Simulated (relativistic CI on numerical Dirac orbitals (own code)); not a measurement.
Lv⁷⁴⁺: q coefficients and field-shift factors

Computed by Dirac-Coulomb-Breit CI, separate exchange-only KLI orbitals for each configuration, derivatives by finite differences, unscaled Slater integrals, QED left out (own radial code, finite nucleus).

Configuration list (outside the closed core [Ar] 3d10): 4s2 4p6 4d6, 4s2 4p6 4d5 4f, 4s2 4p4 4d8, 4s 4p6 4d7, 4s2 4p6 4d5 5s, 4p6 4d8, 4s2 4p6 4d4 5s2, 4s 4p6 4d6 5s. Levels of other configurations are missing.

With x = (α/α₀)² − 1 an excitation energy changes as ω = ω₀ + qx; K = 2q/ω₀ is the relative enhancement. Terms are leading LS components, so labels can repeat. The field-shift factor is F = δν/δ⟨r²⟩ for the transition from the lowest level.

Lowest level 4s2 4p6 4d6 3F_4.

```csv
Level,ω₀ (cm⁻¹),q (cm⁻¹),F (GHz/fm²)
4s2 4p6 4d6 3P_2,47751,6776,-7.83
4s2 4p6 4d6 3P_0,170608,18360,14.1
4s2 4p6 4d6 5D_3,1446302,1.575e+06,612
4s2 4p6 4d6 5D_4,1448253,1.568e+06,616
4s2 4p6 4d6 5D_1,1474781,1.578e+06,615
4s2 4p6 4d6 3G_5,1500377,1.563e+06,619
4s2 4p6 4d6 3H_6,1503590,1.558e+06,625
4s2 4p6 4d6 3F_2,1540110,1.573e+06,606
4s2 4p6 4d6 3D_3,1552425,1.571e+06,619
4s2 4p6 4d6 3P_0,1597920,1.572e+06,619
4s2 4p6 4d6 3P_1,1639086,1.582e+06,621
4s2 4p6 4d6 1G_4,1641130,1.573e+06,629
4s2 4p6 4d6 3F_3,1646431,1.574e+06,625
4s2 4p6 4d6 1D_2,1650492,1.582e+06,624
4s2 4p6 4d6 5D_2,2922240,3.15e+06,1220
4s2 4p6 4d6 5D_0,2934174,3.147e+06,1240
4s2 4p6 4d6 3H_4,2958014,3.14e+06,1230
4s2 4p6 4d6 5D_3,2971674,3.142e+06,1230
4s2 4p6 4d6 3H_5,2988515,3.136e+06,1240
4s2 4p6 4d6 1I_6,3010737,3.129e+06,1250
4s2 4p6 4d6 3D_1,3029018,3.144e+06,1230
4s2 4p6 4d6 3F_3,3029363,3.144e+06,1240
4s2 4p6 4d6 1G_4,3049436,3.136e+06,1240
```

At this charge energies of transitions that change n are usually good to better than 1 %, and those within a shell (Δn = 0) to a few per cent.

Question: Which transition from the lowest level has the largest |K|?

Answer: 4s2 4p6 4d6 5D_3 at 1446302 cm⁻¹, K = 2.18.
